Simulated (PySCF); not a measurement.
Compound: C₁₀H₉N.
Bonds: C1–N2 (double), N2–C3, C3–C4 (aromatic), C4–C5 (aromatic), C5–C6 (aromatic), C6–C7 (aromatic), C7–C8, C8–C9 (triple), C9–C10, C7–C11 (aromatic), C3–C11 (aromatic). Hydrogens: H12, H13 on C1; H14 on C4; H15 on C5; H16 on C6; H17, H18, H19 on C10; H20 on C11.

NICS is the negative of the GIAO shielding at a point without a nucleus: at the ring centre (0) and 1 Å above and below it (1); zz is the component along the ring normal. Level: GIAO PBE0/pcSseg-1 (PySCF, non-relativistic, gas phase) on the GFN2-xTB geometry, one conformer.

Ring bond lengths (Å), with Mayer bond orders in brackets: C3–C4 1.396 (1.38), C4–C5 1.381 (1.45), C5–C6 1.384 (1.43), C6–C7 1.395 (1.42), C7–C11 1.392 (1.40), C11–C3 1.392 (1.36).

Task: Give the NICS values of each ring in ppm.

Result: 
```tsv
ring	type	NICS(0)	NICS(1), two faces	NICS(1)zz, two faces	rms pucker (Å)	centre to ring atoms, mean (Å)
C3–C4–C5–C6–C7–C11	6-membered carbocycle; formal bonds all aromatic	-8.5	-10.4 / -10.6	-26.2 / -25.5	0.01	1.39
```

Task: What do they say, and how far can they be read as aromaticity?

Result: 
- C3–C4–C5–C6–C7–C11: mean NICS(1)zz -25.9 ppm, shielded, aromatic by this magnetic criterion (flat ring, no four-coordinate atom).

Task: How equal are the bonds by HOMA? Use HOMA with the parameters of Krygowski (1993).

Result: 
- C3–C4–C5–C6–C7–C11: HOMA 0.99 = 1 − EN − GEO, with mean bond length 1.390 Å, EN = α(Ropt − mean)² = 0.001 and GEO = α × variance = 0.008. The geometric and the magnetic index point the same way.

Task: What is the mean of the two in-plane components of NICS at the second NICS(1) probe listed for ring C3–C4–C5–C6–C7–C11, 1 Å off the ring?

Result: The isotropic value is a third of the trace: (3 × -10.6 − (-25.5))/2 = -3.1 ppm.

Task: How shielded are the nuclei of the rings and their hydrogens (means over atoms taken as equivalent)?

Result: 
```csv
atoms,environment,σ isotropic (ppm),"principal values of the symmetric part, first atom (ppm)"
C3,aromatic carbon bearing nitrogen,29.8,"-56.5, 4.5, 141.3"
C4,aromatic CH carbon,57.6,"-36.8, 41.0, 168.6"
C5,aromatic CH carbon,52.7,"-56.9, 38.2, 176.7"
C6,aromatic CH carbon,51.2,"-55.6, 40.9, 168.3"
C7,substituted aromatic carbon,57.0,"-43.6, 44.2, 170.5"
C11,aromatic CH carbon,62.5,"-26.3, 55.4, 158.3"
H14,aromatic hydrogen,24.33,"21.0, 24.5, 27.4"
H15,aromatic hydrogen,24.12,"20.9, 24.7, 26.8"
H16,aromatic hydrogen,24.16,"20.6, 23.4, 28.5"
H20,aromatic hydrogen,24.75,"20.6, 24.1, 29.6"
```

The values belong to the conformer `[CH2:1]=[N:2][c:3]1[cH:4][cH:5][cH:6][c:7]([C:8]#[C:9][CH3:10])[cH:11]1`: C1–N2–C3–C4 137°.

Time and hardware: the PBE0/pcSseg-1 NMR shielding run behind this (20 atoms in its input) took 46 s of wall time on one thread (processor not recorded).
